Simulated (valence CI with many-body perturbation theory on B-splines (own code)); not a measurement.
## Cf⁸²⁺: electric-dipole lines

Computed by configuration interaction combined with many-body perturbation theory (CI+MBPT): six valence electrons over a frozen Dirac-Fock core [Ne], a basis of 9 s, 9 p, 8 d, 6 f, 3 g, 1 h functions for each j, with the one-electron correlation potential Σ1 (screened to all orders), the two-electron term Σ2, the three-electron term Σ3, Breit, model QED; selected single and double excitations, second order for the rest, scaled by the run's own slope (own B-spline code, finite nucleus).

No measured spectrum was set against this ion. As an estimate, large intervals hold to a few tenths of a per cent, small ones and those within an open d or f shell to about a per cent. Among the levels kept, up to 1400 cm⁻¹ of a level comes from second order outside the variational space, and about a tenth of that is noise between levels of different J, which matters for small intervals.

Lines 101 to 150 of 187 in falling wavelength, among levels below 2115.9 eV, chosen from the strongest by gf and those to the six lowest levels. Wavelengths and rates use the calculated energies. Electric multipoles are in the length gauge with retardation, E1 and E2 with the static RPA response of the core. Weak lines are less certain than strong ones. Lines between different terms over intervals too small for the method are left out, as are lines whose strength nearly cancels. The highest levels of a list are the least certain.

Levels are named by their leading jj configuration (3d3/2^4 stands for four electrons in 3d with j = 3/2), which in mixed levels can hold well under half, so a name can repeat and another be missing. Letters in brackets count levels of one name in rising energy.

| λ vac (nm) | Upper | Lower | A (s⁻¹) | S (a.u.) with core polarisation | S without |
| --- | --- | --- | --- | --- | --- |
| 1.870 | (3s^2 3p1/2^2 3d3/2 3d5/2) J=2 | (3s^2 3p1/2^2 3p3/2 3d3/2) J=1 | 8.45e+11 | 1.36e-02 | 1.38e-02 |
| 1.868 | (3s^2 3p1/2^2 3d3/2 3d5/2) J=2 | (3s^2 3p1/2^2 3p3/2 3d3/2) J=3 | 4.79e+10 | 7.71e-04 | 7.78e-04 |
| 1.868 | (3s^2 3p1/2^2 3p3/2 3d5/2) J=1 | (3s^2 3p1/2^2 3p3/2^2) J=0 | 1.36e+12 | 1.31e-02 | 1.32e-02 |
| 1.863 | (3s^2 3p1/2 3p3/2^2 3d5/2) J=2 [a] | (3s^2 3p1/2 3p3/2^3) J=1 | 6.76e+10 | 1.08e-03 | 1.09e-03 |
| 1.859 | (3s^2 3p1/2 3p3/2^2 3d5/2) J=2 [b] | (3s^2 3p1/2 3p3/2^3) J=2 | 4.45e+11 | 7.05e-03 | 7.11e-03 |
| 1.854 | (3s^2 3p1/2^2 3d3/2 3d5/2) J=4 | (3s^2 3p1/2^2 3p3/2 3d3/2) J=3 | 1.44e+12 | 4.08e-02 | 4.11e-02 |
| 1.852 | (3s^2 3p1/2 3p3/2^2 3d5/2) J=1 [b] | (3s^2 3p1/2 3p3/2^3) J=2 | 6.51e+11 | 6.13e-03 | 6.19e-03 |
| 1.847 | (3s^2 3p1/2^2 3d3/2 3d5/2) J=1 | (3s^2 3p1/2^2 3p3/2 3d3/2) J=0 | 7.26e+11 | 6.76e-03 | 6.82e-03 |
| 1.845 | (3s^2 3p1/2^2 3d3/2 3d5/2) J=1 | (3s^2 3p1/2^2 3p3/2 3d3/2) J=1 | 6.70e+11 | 6.23e-03 | 6.28e-03 |
| 1.837 | (3s^2 3p1/2^2 3p3/2 3d5/2) J=3 | (3s^2 3p1/2^2 3p3/2^2) J=2 | 2.39e+12 | 5.11e-02 | 5.15e-02 |
| 1.833 | (3s^2 3p1/2^2 3d3/2 3d5/2) J=2 | (3s^2 3p1/2^2 3p3/2 3d3/2) J=2 | 5.25e+11 | 7.98e-03 | 8.05e-03 |
| 1.829 | (3s^2 3p1/2^2 3d5/2^2) J=0 | (3s^2 3p1/2^2 3p3/2 3d5/2) J=1 | 3.20e+12 | 9.66e-03 | 9.74e-03 |
| 1.827 | (3s^2 3p1/2 3p3/2^2 3d5/2) J=3 [c] | (3s^2 3p1/2 3p3/2^3) J=2 | 2.86e+12 | 6.04e-02 | 6.09e-02 |
| 1.825 | (3s^2 3p1/2 3p3/2^2 3d5/2) J=2 [b] | (3s^2 3p1/2 3p3/2^3) J=1 | 1.89e+12 | 2.84e-02 | 2.87e-02 |
| 1.824 | (3s^2 3p1/2 3p3/2^2 3d5/2) J=2 [c] | (3s^2 3p1/2 3p3/2^3) J=2 | 1.98e+12 | 2.96e-02 | 2.99e-02 |
| 1.820 | (3s^2 3p1/2^2 3d5/2^2) J=4 | (3s^2 3p1/2^2 3p3/2 3d5/2) J=4 | 7.19e+11 | 1.93e-02 | 1.94e-02 |
| 1.819 | (3s^2 3p1/2 3p3/2^2 3d5/2) J=1 [b] | (3s^2 3p1/2 3p3/2^3) J=1 | 1.77e+12 | 1.58e-02 | 1.59e-02 |
| 1.817 | (3s^2 3p1/2^2 3d5/2^2) J=2 | (3s^2 3p1/2^2 3p3/2 3d5/2) J=2 | 1.84e+12 | 2.72e-02 | 2.74e-02 |
| 1.810 | (3s^2 3p1/2^2 3d3/2 3d5/2) J=1 | (3s^2 3p1/2^2 3p3/2 3d3/2) J=2 | 9.09e+10 | 7.98e-04 | 8.05e-04 |
| 1.792 | (3s^2 3p1/2 3p3/2^2 3d5/2) J=2 [c] | (3s^2 3p1/2 3p3/2^3) J=1 | 1.27e+12 | 1.81e-02 | 1.82e-02 |
| 1.791 | (3s^2 3p1/2^2 3p3/2 3d5/2) J=1 | (3s^2 3p1/2^2 3p3/2^2) J=2 | 1.76e+11 | 1.50e-03 | 1.51e-03 |
| 1.283 | (3s^2 3p1/2^2 3d5/2^2) J=4 | (3s^2 3p1/2^2 3p3/2 3d3/2) J=3 | 4.15e+09 | 3.90e-05 | 3.93e-05 |
| 1.265 | (3s^2 3p1/2^2 3d5/2^2) J=2 | (3s^2 3p1/2^2 3p3/2 3d3/2) J=1 | 4.77e+09 | 2.38e-05 | 2.40e-05 |
| 1.264 | (3s^2 3p1/2^2 3d5/2^2) J=2 | (3s^2 3p1/2^2 3p3/2 3d3/2) J=3 | 1.30e+09 | 6.49e-06 | 6.55e-06 |
| 1.248 | (3s^2 3p1/2^2 3d5/2^2) J=2 | (3s^2 3p1/2^2 3p3/2 3d3/2) J=2 | 1.93e+09 | 9.27e-06 | 9.35e-06 |
| 1.218 | (3s^2 3p1/2^2 3d5/2^2) J=0 | (3s^2 3p1/2^2 3p3/2 3d3/2) J=1 | 2.78e+08 | 2.48e-07 | 2.51e-07 |
| 1.164 | (3s^2 3p1/2 3p3/2^3) J=1 | (3s^2 3p1/2^2 3p3/2 3d3/2) J=0 | 1.57e+09 | 3.67e-06 | 3.71e-06 |
| 1.164 | (3s^2 3p1/2 3p3/2^3) J=1 | (3s^2 3p1/2^2 3p3/2 3d3/2) J=1 | 2.74e+09 | 6.39e-06 | 6.46e-06 |
| 1.150 | (3s^2 3p1/2 3p3/2^3) J=2 | (3s^2 3p1/2^2 3p3/2 3d3/2) J=1 | 1.04e+10 | 3.92e-05 | 3.96e-05 |
| 1.150 | (3s^2 3p1/2 3p3/2^3) J=2 | (3s^2 3p1/2^2 3p3/2 3d3/2) J=3 | 4.79e+07 | 1.80e-07 | 1.81e-07 |
| 1.149 | (3s^2 3p1/2 3p3/2^3) J=1 | (3s^2 3p1/2^2 3p3/2 3d3/2) J=2 | 1.25e+05 | 2.81e-10 | 3.21e-10 |
| 1.136 | (3s^2 3p1/2 3p3/2^3) J=2 | (3s^2 3p1/2^2 3p3/2 3d3/2) J=2 | 8.51e+09 | 3.08e-05 | 3.12e-05 |
| 0.9024 | (3s 3p1/2^2 3p3/2^2 3d3/2) J=4 | (3s^2 3p1/2^2 3p3/2 3d5/2) J=3 | 1.25e+11 | 4.08e-04 | 4.13e-04 |
| 0.8905 | (3s 3p1/2^2 3p3/2^2 3d3/2) J=3 [a] | (3s^2 3p1/2^2 3p3/2 3d5/2) J=2 | 5.09e+10 | 1.24e-04 | 1.26e-04 |
| 0.8834 | (3s 3p1/2^2 3p3/2^2 3d3/2) J=2 [b] | (3s^2 3p1/2^2 3p3/2 3d5/2) J=1 | 7.16e+10 | 1.22e-04 | 1.23e-04 |
| 0.8783 | (3s 3p1/2^2 3p3/2^2 3d3/2) J=3 [b] | (3s^2 3p1/2^2 3p3/2 3d5/2) J=3 | 3.13e+10 | 7.33e-05 | 7.41e-05 |
| 0.7396 | (3s 3p1/2^2 3p3/2^2 3d3/2) J=2 [a] | (3s^2 3p1/2^2 3p3/2 3d3/2) J=1 | 2.43e+12 | 2.43e-03 | 2.45e-03 |
| 0.7394 | (3s 3p1/2^2 3p3/2^2 3d3/2) J=2 [a] | (3s^2 3p1/2^2 3p3/2 3d3/2) J=3 | 1.60e+10 | 1.59e-05 | 1.61e-05 |
| 0.7374 | (3s 3p1/2^2 3p3/2^2 3d3/2) J=1 [a] | (3s^2 3p1/2^2 3p3/2 3d3/2) J=0 | 2.89e+12 | 1.72e-03 | 1.73e-03 |
| 0.7373 | (3s 3p1/2^2 3p3/2^2 3d3/2) J=1 [a] | (3s^2 3p1/2^2 3p3/2 3d3/2) J=1 | 2.05e+12 | 1.22e-03 | 1.23e-03 |
| 0.7338 | (3s 3p1/2^2 3p3/2^2 3d3/2) J=2 [a] | (3s^2 3p1/2^2 3p3/2 3d3/2) J=2 | 1.21e+12 | 1.18e-03 | 1.20e-03 |
| 0.7333 | (3s 3p1/2^2 3p3/2^2 3d3/2) J=3 [a] | (3s^2 3p1/2^2 3p3/2 3d3/2) J=3 | 3.31e+11 | 4.51e-04 | 4.56e-04 |
| 0.7315 | (3s 3p1/2^2 3p3/2^2 3d3/2) J=1 [a] | (3s^2 3p1/2^2 3p3/2 3d3/2) J=2 | 8.64e+10 | 5.01e-05 | 5.05e-05 |
| 0.7307 | (3s 3p1/2^2 3p3/2^2 3d3/2) J=4 | (3s^2 3p1/2^2 3p3/2 3d3/2) J=3 | 5.87e+12 | 1.02e-02 | 1.03e-02 |
| 0.7292 | (3s^2 3p1/2 3p3/2^2 3d3/2) J=1 [a] | (3s^2 3p1/2^2 3p3/2^2) J=0 | 1.50e+12 | 8.59e-04 | 8.67e-04 |
| 0.7278 | (3s 3p1/2^2 3p3/2^2 3d3/2) J=3 [a] | (3s^2 3p1/2^2 3p3/2 3d3/2) J=2 | 5.17e+12 | 6.89e-03 | 6.97e-03 |
| 0.7247 | (3s 3p1/2^2 3p3/2^3) J=2 | (3s^2 3p1/2^2 3p3/2^2) J=2 | 9.34e+12 | 8.77e-03 | 8.86e-03 |
| 0.7228 | (3s 3p1/2^2 3p3/2^2 3d3/2) J=1 [b] | (3s^2 3p1/2^2 3p3/2 3d3/2) J=0 | 1.36e+11 | 7.58e-05 | 7.69e-05 |
| 0.7226 | (3s 3p1/2^2 3p3/2^2 3d3/2) J=1 [b] | (3s^2 3p1/2^2 3p3/2 3d3/2) J=1 | 3.29e+11 | 1.84e-04 | 1.85e-04 |
| 0.7200 | (3s^2 3p1/2 3p3/2 3d3/2^2) J=2 | (3s^2 3p1/2^2 3p3/2 3d3/2) J=1 | 1.10e+12 | 1.01e-03 | 1.02e-03 |

Cost: the calculation behind this took 7.5 min of wall time on one thread of Intel Xeon at 2.3 GHz. The host was shared with other jobs, which can slow a run.
